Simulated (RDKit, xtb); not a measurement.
Molecule: B₂O₃, net charge 0, singlet state. SMILES: O=BOB=O

Atoms: O1, B2, O3, B4, O5. Bonds: O1-B2, B2-O3, O3-B4, B4-O5.

Optimised bond lengths (Å) and angles (degrees) at several levels: GFN-FF with xtb; GFN1-xTB with xtb.

| coordinate | GFN-FF | GFN1-xTB |
|---|---|---|
| O1-B2 | 1.194 | [?] |
| B2-O3 | 1.332 | [?] |
| O3-B4 | 1.332 | [?] |
| B4-O5 | 1.194 | [?] |
| O1-B2-O3 | 180.0 | [?] |
| B2-O3-B4 | 180.0 | [?] |

What belongs in the gaps?


- O1-B2, GFN1-xTB: 1.190
- B2-O3, GFN1-xTB: 1.305
- O3-B4, GFN1-xTB: 1.305
- B4-O5, GFN1-xTB: 1.190
- O1-B2-O3, GFN1-xTB: 179.9
- B2-O3-B4, GFN1-xTB: 179.3
